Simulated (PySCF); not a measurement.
Deuteron quadrupole couplings in `CN(C)[Si@@H](S)N([SiH3])[SiH3]`

Species: C₂H₁₄N₂SSi₃.
Z-matrix (Å and degrees, GFN2-xTB geometry), rows numbered from 1:
```
C 
N   1  1.4459
C   2  1.4435  1  112.28
Si  2  1.7162  1  121.96  3   155.51
S   4  2.1500  2  106.60  1    44.44
N   4  1.7350  2  108.37  1   165.44
Si  6  1.7479  4  120.07  2   -85.85
Si  6  1.7424  4  119.97  2    95.09
H   1  1.0869  2  109.76  3   178.41
H   1  1.0953  2  111.46  3   -61.33
H   1  1.0929  2  109.64  3    58.69
H   3  1.0931  2  109.58  1   -57.78
H   3  1.0961  2  111.46  1    62.32
H   3  1.0861  2  109.39  1  -177.38
H   4  1.4626  2  118.28  1   -69.85
H   5  1.3227  4   97.04  2    53.01
H   7  1.4670  6  108.65  4    51.62
H   7  1.4595  6  106.59  4   170.83
H   7  1.4628  6  109.05  4   -69.02
H   8  1.4652  6  107.94  4  -124.83
H   8  1.4610  6  107.30  4    -6.58
H   8  1.4623  6  109.30  4   114.23
```

Level: PBE0/pcSseg-1 (PySCF, non-relativistic); Q(2H) = 0.00286 b; rigid geometry, the same for H and D, with no vibrational averaging.

Question: Rank these positions by the coupling χzz of a deuteron there, largest first.
A. H13 (methyl hydrogen)
B. H14 (methyl hydrogen)
C. H16 (S–H hydrogen)
D. H18 (Si–H hydrogen)
E. H11 (methyl hydrogen)

Answer: B (210 kHz), E (203 kHz), A (198 kHz), C (176 kHz), D (109 kHz).

Q: What are Vzz, η and χzz (234.96 MHz × Q × Vzz) at all hydrogens?

A: 
```csv
atom,bonded to,bond length (Å),Vzz (au),η,χzz (kHz)
H9,C1,1.087,0.3034,0.07,204
H10,C1,1.095,0.2965,0.05,199
H11,C1,1.093,0.3015,0.06,203
H12,C3,1.093,0.3008,0.06,202
H13,C3,1.096,0.2947,0.05,198
H14,C3,1.086,0.3126,0.06,210
H15,Si4,1.463,0.1587,0.05,107
H16,S5,1.323,0.2619,0.10,176
H17,Si7,1.467,0.1584,0.03,106
H18,Si7,1.459,0.1625,0.06,109
H19,Si7,1.463,0.1612,0.01,108
H20,Si8,1.465,0.1599,0.03,107
H21,Si8,1.461,0.1617,0.06,109
H22,Si8,1.462,0.1616,0.03,109
```

Q: Average by the element that carries the hydrogen.

A: on C: 203 kHz over 6 positions, mean bond length 1.092 Å; on Si: 108 kHz over 7 positions, mean bond length 1.463 Å; on S: 176 kHz over 1 position, mean bond length 1.323 Å.

Geometry: GFN2-xTB, one conformer, isolated molecule. GFN2-xTB bond lengths can be off by several hundredths of an ångström, more for odd bonds, and the gradients follow them. A larger basis could move these couplings by a tenth or more.

The PBE0/pcSseg-1 NMR shielding run behind this (22 atoms in its input) needed 3.1 min (wall time) on one thread of Intel Xeon at 2.5 GHz, with a peak memory of 1.1 GiB. The host was shared with other jobs.
